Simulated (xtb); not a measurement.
xtb was given this input:
```
$ xtb mol.xyz --gfn 2 --uhf 3 --vomega --json

# file mol.xyz
1

P      0.00000000     0.00000000     0.00000000
```

Question: What is the computed vertical electron affinity (with the method's empirical shift) (GFN2-xTB in xtb)?

Answer: 1.39 eV

Question: Predict the vertical ionisation energy (with the method's empirical shift) from GFN2-xTB.

Answer: 9.10 eV
